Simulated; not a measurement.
Gas-phase electronic energies from the program, PBE0-D4/def2-TZVP geometries. CCSD(T)/CBS adds triple-zeta CCSD(T) − MP2 to the extrapolated MP2 energy (def2 sets, frozen cores). This one scheme is used for every species. Functionals use def2-TZVPP. One conformer a species, not always the lowest.

Reaction (formal exchange of groups at a B–Si bond): `NB(F)[SiH2]Cl` + `C=C[SiH3]` → `NB(F)/C=C/[SiH3]` + `[SiH3]Cl`

```tsv
level	ΔE (kJ/mol)
r2SCAN-D4	-31.1
ωB97X-V	-28.5
```

What does CCSD(T)/CBS give? (Best estimate.)

The program gave: -30.8 kJ/mol. The listed levels differ from it by -0.3, 2.3 kJ/mol.

Largest T1 diagnostic among the species: 0.012.

In def2-TZVPP, CCSD(T) changes the Hartree–Fock value by +9.3 kJ/mol (the triples alone add +1.0 kJ/mol) and MP2 changes it by +5.3 kJ/mol. From PBE to PBE0 (25 % exact exchange), in def2-TZVPP and without D4, ΔE moves by −3.8 kJ/mol.

CCSD(T)/CBS has its own doubt, a few kJ/mol and more with outer-core shells, so smaller differences from it don't rank the levels.

Wall-clock times of runs on species here (5 to 13 atoms): PBE0-D4/def2-TZVPP single point (4 runs), 1.1 to 3 s each; CCSD(T)/def2-TZVPP single point (4 runs), 2.6 s to 6.6 min each. They ran on 2 to 4 threads of Arm Neoverse V1 or Intel Xeon at 2.6 GHz (where recorded). Some hosts were shared, and the program was a development build.
